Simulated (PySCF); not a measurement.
## Polarisability of [Cu(C2H4)3]+

[Cu(C2H4)3]+, C6H12Cu (charge +1 and singlet state).
Geometry (PBE0-D3(BJ)/def2-SVP, Å), atoms numbered from 1 in this order:
```
atom  x, y, z in Å
Cu1   -0.003    0.000    0.013
C2     2.124    0.567   -0.014
C3     2.050   -0.788    0.066
H4     2.258    1.069   -0.978
H5     2.255    1.180    0.883
H6     2.117   -1.302    1.030
H7     2.127   -1.413   -0.830
C8    -0.346    2.173   -0.043
C9    -1.558    1.556   -0.055
H10    0.092    2.540    0.892
H11    0.130    2.503   -0.972
H12   -2.088    1.371   -0.995
H13   -2.127    1.409    0.868
C14   -0.575   -2.126    0.039
C15   -1.715   -1.384    0.033
H16   -0.159   -2.529   -0.889
H17   -0.156   -2.509    0.975
H18   -2.243   -1.150    0.963
H19   -2.247   -1.173   -0.901
```

Level: B3LYP/def2-SVPD (PySCF), static field, nuclei fixed, core orbitals frozen in the response. The polarisability tensor in these axes (au):

```
x   102.36   0.03   0.30
y     0.03 102.32  -1.02
z     0.30  -1.02  65.68
```

What are the eigenvalues, a third of the trace, and Δα (Δα² = ½Σ(αi − αj)² over the three pairs)?

Principal values 65.65, 102.33 and 102.38 au; mean 90.12 au = 13.35 Å³ = 14.86 × 10⁻⁴⁰ C²·m²/J; Δα = 36.71 au (41 % of the mean).

What depolarisation ratio follows for Rayleigh scattering of linearly polarised light, taking the static tensor?

ρ = 3Δα²/(45ᾱ² + 4Δα²) = 4041.9/(365476 + 5389.2) = 0.0109.

Sum over states: ᾱ = Σ f/ω², ω in Eh. What share falls to these 15 lowest TDDFT singlets (eV, f)? 5.88, 0.0000; 6.02, 0.0000; 6.06, 0.0044; 6.06, 0.0046; 6.16, 0.0079; 6.19, 0.1157; 6.19, 0.2225; 6.20, 0.1178; 6.35, 0.0003; 6.35, 0.0011; 7.17, 0.0003; 7.18, 0.0137; 7.18, 0.0135; 7.29, 0.0106; 7.29, 0.0054.

They add up to 9.78 au, 10.9 % of the 90.12 au; the largest single term is 4.29 au, from the state at 6.19 eV. Terms in order: 0.00, 0.00, 0.09, 0.09, 0.15, 2.24, 4.29, 2.27, 0.01, 0.02, 0.00, 0.20, 0.19, 0.15, 0.08 au. Higher excitations give the rest. The strengths listed sum to 0.518.

Traceless (Buckingham) quadrupole moment about the centre of nuclear charge: eigenvalues?

-6.92, 3.44, 3.48 D·Å. The values depend on the origin, since the species is charged. The electronic extent ⟨r²⟩ about the same centre is 1023 bohr², a root-mean-square distance of 1.94 Å for the 76 electrons.

Geometry: PBE0-D3(BJ)/def2-SVP; no solvent, vibrations or thermal averaging.

The TDDFT B3LYP/def2-SVPD run behind this (19 atoms in its input) took 3.3 min of wall time on one thread of Intel Xeon at 2.5 GHz, with a peak memory of 1.1 GiB. The host was shared with other jobs.
